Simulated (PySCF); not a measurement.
Molecule: `C#C[C@@H]1CCSC1`, C6H8S.

Cartesian coordinates in Å; atom numbers follow the order of the lines, from 1:
```xyz
15

C     2.792    0.234   -1.143
C     1.766    0.189   -0.529
C     0.507    0.140    0.185
C    -0.390   -1.012   -0.282
C    -1.729   -0.808    0.405
S    -2.023    1.003    0.447
C    -0.312    1.408   -0.052
H     3.701    0.269   -1.665
H     0.706    0.030    1.258
H     0.038   -1.983   -0.028
H    -0.507   -0.957   -1.367
H    -1.714   -1.164    1.436
H    -2.556   -1.276   -0.125
H     0.034    2.255    0.537
H    -0.317    1.680   -1.109
```

Frames of a GFN2-xTB Langevin trajectory at 600 K; GIAO PBE0/pcSseg-1 shieldings in PySCF 2.14.0 with density-fitted response routines, gas phase, non-relativistic; equivalent atoms averaged within each frame.

Chemical shifts δ = σref − σ; TMS for 13C (186.93 ppm), 1H (31.72 ppm); 33S (503.73 ppm) vs CS2, all at this level. The references are static minima.

Question: How do the shifts (ppm) fluctuate along the trajectory?

Answer: 
```
         time (fs)     C2    C1    C4    C7    C5    C3   S6   H13   H10   H12
optimised geometry   88.7  76.6  41.6  42.5  36.2  36.5  -17  2.86  2.26  2.97
               250   95.1  83.2  57.3  52.8  41.7  39.4   77  5.03  4.33  4.02
               425  103.3  80.4  34.1  39.3  32.2  37.0   38  3.11  2.40  3.61
               625   96.6  77.1  36.0  53.9  42.6  33.2  -15  2.63  2.74  2.45
               800  100.5  79.1  33.4  29.6  38.4  31.7  -10  3.62  1.49  3.45
              1000   97.7  89.0  45.4  58.6  65.8  47.9   64  4.84  2.08  4.04
    mean of frames   98.6  81.8  41.2  46.8  44.2  37.8   31  3.85  2.61  3.51
standard deviation    3.3   4.6  10.2  12.0  12.8   6.4   42  1.06  1.07  0.65
```

5 frames give an uncertainty of the mean of about the standard deviation over 2.2 at best, since frames this close in time may not be independent; classical motion lacks zero-point vibration, and the reference would need the same averaging.

Cost: 6 timed runs behind this (PBE0/pcSseg-1 NMR shielding; inputs of 15 atoms) took 15 to 20 s of wall time each (median 15 s), on one thread of Arm Neoverse V2 (where recorded). Some hosts were shared, so the times are rough.
